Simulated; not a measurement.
Computed with an electronic-structure code on PBE0-D4/def2-TZVP structures; ΔE is electronic, products minus reactants. CBS: MP2 limit from def2 TZ/QZ plus the TZ coupled-cluster correction, frozen cores. This one scheme is used for every species. Functionals use def2-TZVPP. For Br outer-core shells are correlated without core-valence functions, which leaves a few kJ/mol of doubt a bond. Scalar relativity is left out up to krypton. Each species was taken in one conformer, which may not be the lowest.

`CCB(Cl)Br` + H–F → `CCB(F)Cl` + HBr  (ligand exchange at a B–Br bond)

`CCB(Cl)Br`:

Cartesian coordinates in Å:
```
C -0.747 0.129 1.031
C 0.088 -0.558 -0.040
B 0.758 0.344 -1.116
Cl 0.576 2.078 -1.142
Br 1.834 -0.459 -2.488
H -0.149 0.838 1.607
H -1.576 0.687 0.591
H -1.167 -0.599 1.728
H 0.891 -1.156 0.413
H -0.509 -1.303 -0.584
```

H–F:

Cartesian coordinates in Å:
```
F -0.023 -0.450 -0.091
H 0.023 0.450 0.091
```

`CCB(F)Cl`:

Z-matrix (Å, degrees):
```
C
C 1 1.524
H 1 1.092 2 111.3
H 1 1.092 2 111.4 3 120.2
H 1 1.092 2 111.4 3 -120.2
B 2 1.557 1 115.5 3 -180.0
H 2 1.098 1 111.1 3 -57.4
H 2 1.098 1 111.1 3 57.5
Cl 6 1.761 2 121.6 1 -179.9
F 6 1.319 2 122.0 1 0.2
```

HBr:

```xyz
2

Br    0.072   -0.315   -0.632
H    -0.072    0.315    0.632
```

| species | BLYP-D4 energy (Eh) |
| --- | --- |
| `CCB(Cl)Br` | -3138.54273 |
| H–F | -100.48156 |
| `CCB(F)Cl` | -664.26822 |
| HBr | -2574.78294 |

Problem. Work out ΔE.

Solution. ΔE = (-664.26822) + (-2574.78294) − (-3138.54273) − (-100.48156) = -0.02687 Eh = -16.9 kcal/mol. CCSD(T)/CBS gives -13.8 kcal/mol.

Largest T1 diagnostic among the species: 0.011.

Leaving LDA and LC-ωPBE aside and taking each functional with its dispersion term where it has one, the values, not all of them listed here, spread over 5.4 kcal/mol, from CAM-B3LYP-D4 to revPBE-D4. The D4 term adds +2.3 kcal/mol with B3LYP and +1.2 kcal/mol with PBE0; it sums over pairs of atoms, weighted by their polarisabilities, and B3LYP, whose exchange is more repulsive, gets the larger term.

B3LYP here is the variant with VWN-RPA as its local correlation; programs differ in this.

Wall times of runs on species here (2 to 10 atoms): LC-wPBE/def2-TZVPP single point, 0.55 s on 2 threads; revPBE-D4/def2-TZVPP single point (4 runs), 0.15 to 2.4 s each on 2 to 4 threads; PBE0-D4/def2-TZVPP single point (4 runs), 0.15 to 4 s each on 2 to 4 threads; CAM-B3LYP-D4/def2-TZVPP single point (4 runs), 0.2 to 4.2 s each on 2 to 4 threads; PBE0-D4/def2-TZVP relaxation (4 runs), 0.76 to 33 s each on 2 to 4 threads; PBE0-D4/def2-TZVP vibrational analysis (4 runs), 1.2 s to 2.9 min each on 2 to 4 threads. They ran on AMD EPYC 7R13 or Arm Neoverse V2 (where recorded). Some hosts were shared, so the times are rough. The program was a development build.
